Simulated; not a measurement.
Reactions of `C=NC(C)=S`.

Computed with an electronic-structure code on PBE0-D4/def2-TZVP structures; ΔE is electronic, products minus reactants. CCSD(T)/CBS adds triple-zeta CCSD(T) − MP2 to the extrapolated MP2 energy (def2 sets, frozen cores). This one scheme is used for every species, atoms too. DFT in def2-TZVPP. Open shells (•) are unrestricted, without spin–orbit coupling. Spin–orbit coupling would lower the free atoms: a little for C, S. One conformer a species, not always the lowest.

```
                                              reaction  ωB97X-V (kJ/mol)  CCSD/CBS(def2) (kJ/mol)
                            `C=NC(C)=S` → `CC1(S)C=N1`                94                      100
                                `C=NC(C)=S` → `C#CSCN`                98                       87
                 `C=NC(C)=S` + H₂O → `CC(O)=S` + `C=N`               -14                       -5
                              `C=NC(C)=S` → `CC1=NCS1`               -19                      -12
                   `C=NC(C)=S` → 3 C• + 5 H• + N• + S•              3987                     3882
`C=NC(C)=S` + `F[SiH2]Cl` → `CC(=S)[SiH](F)Cl` + `C=N`                -4                      -13
```

**Question.** Give the CCSD(T)/CBS values in the same order. (Estimate.)

**Answer.** The program gave: 102, 90, -2, -11, 3967, -12 kJ/mol.

Largest T1 diagnostic: 0.017, for `C=NC(C)=S`.

Wall times of runs on species here (3 to 10 atoms): PBE0-D4/def2-TZVPP single point (9 runs), 0.2 to 14 s each; PBE0-D4/def2-TZVP vibrational analysis (8 runs), 0.8 s to 8 min each. They ran on 2 to 4 threads of various AMD EPYC and Arm Neoverse processors (where recorded). Some hosts were shared, so the times are rough. The program was a development build.
